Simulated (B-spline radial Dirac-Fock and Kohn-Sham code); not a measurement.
ΔSCF core binding energies without Breit or QED terms, calculated with a radial B-spline solver.

A sound run for francium as Fr²⁺, [Xe] 4f14 5d10 6s2 6p5: The ground state converged in 10 iterations, with total energy -24307.02589 Ha, virial ratio 1.84039 and highest orbital energy -29.88 eV. ΔSCF binding energies: K (1s) 101753.8 eV, L3 (2p3/2) 15097.1 eV, M5 (3d5/2) 3024.8 eV.

A second run, with one unsound setting: The ground state converged in 10 iterations, with total energy -24306.85281 Ha, virial ratio 1.84039 and highest orbital energy -29.88 eV. ΔSCF binding energies: K (1s) 101753.9 eV, L3 (2p3/2) 15097.3 eV, M5 (3d5/2) 3025.0 eV.

```
iter   energy (Ha)        error
   1   -24304.83885589  2.78e+00
   2   -24306.75467604  1.27e-01
   3   -24306.84306024  4.59e-02
   4   -24306.85132945  2.02e-02
   5   -24306.85271574  3.71e-03
   6   -24306.85280503  6.96e-04
   7   -24306.85280757  1.18e-04
   8   -24306.85280781  2.53e-05
   9   -24306.85280782  1.32e-06
  10   -24306.85280782  1.79e-07
```

**Question.** Which fault fits the second run best?
A. too few iterations
B. spline order too low
C. speed of light below Z
D. damping too heavy

**Answer.** B. The input had order = 4: order is too low for an accurate radial basis.
